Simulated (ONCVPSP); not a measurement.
## Hardness and transferability of assorted potentials

Generated with ld1.x 7.5 (TM, RRKJ, ultrasoft, PAW), atompaw 4.2 or ONCVPSP 4.0.1. The cutoff is in Ry: for ld1.x and atompaw files where the sum of valence levels is converged to 10 mRy in a Bessel basis, for ONCV files where the hardest occupied wave has 1 mHa per electron of residual kinetic energy. The error is the largest all-electron minus pseudo excitation energy over each file’s own four to seven test configurations (ionisations up to +4, promotions, holes and added fractions of an electron), all of which were solved. The labels leave out finer settings (local radius, basis sizes, second energies), which also bear on the numbers. Spin-polarised tests are not counted. The rows are a selection from randomly drawn settings: files with unsolved tests, undetermined cutoffs or missed reference levels are left out.

A true bound ghost makes a file unfit for plane-wave use even where its test errors are small: the radial tests pick states by their node count and pass the ghost by.

| element | potential | cutoff (Ry) | largest error (meV) | bound ghosts |
| --- | --- | --- | --- | --- |
| O | ONCV, PBE, scalar-relativistic, rc 0.70/1.75/1.35 (spd), local smoothed, core correction yes, reference 2s2 2p3, qcut 9.6/7.8/6.5, projectors 2/3/1 | 84 | +2721 | none |
| Mn | ONCV, LDA (Perdew-Zunger), scalar-relativistic, rc 1.95/0.85/2.00 (spd), local smoothed, core correction yes, reference 3p6 3d5 4s1, qcut 2.7/8.8/6.4, projectors 2/3/2 | 116 | +286 | s, p |
| Mn | ONCV, PBEsol, scalar-relativistic, rc 1.25/1.70/1.55 (spd), local smoothed, core correction no, reference 3s2 3p6 3d5 4s1 4p1, qcut 8.9/6.5/11.8, projectors 3/3/2 | 94 | -147 | none |
| Ra | ONCV, PBEsol, scalar-relativistic, rc 2.65/2.75/2.55 (spd), local d, core correction yes, reference 6s2 6p6 7s2, qcut 6/5.4/3.2, projectors 2/3/0 | 20 | -33 | s |

Q: Fill in the row for Cu: ONCV, PBE, scalar-relativistic, rc 1.00/0.72/1.08 (spd), local smoothed, core correction yes, reference 3s2 3p6 3d10 4s0.5, qcut 9.2/19.8/14.1, projectors 2/1/2.

A: cutoff 220 Ry, largest error +6.3 meV, bound ghosts: none.

Q: Fill in the row for Pd: ONCV, PBEsol, scalar-relativistic, rc 1.40/1.50/1.45 (spd), local smoothed, core correction yes, reference 4s2 4p6 4d9 5s1, qcut 6.7/10/5.7, projectors 3/1/2.

A: cutoff 146 Ry, largest error -2.9 meV, bound ghosts: none.

Q: Fill in the row for Ta: ONCV, PBE, fully relativistic, rc 1.80/1.65/2.50 (spd), local smoothed, core correction no, reference 5s2 5p6 5d3 6s2, qcut 8/8.7/6.1, projectors 2/2/2.

A: cutoff 49 Ry, largest error +19 meV, bound ghosts: none.

Run times: 7 timed runs behind this took 2.5 to 6.4 s of wall time each (median 4.3 s), on one thread (processor not recorded).
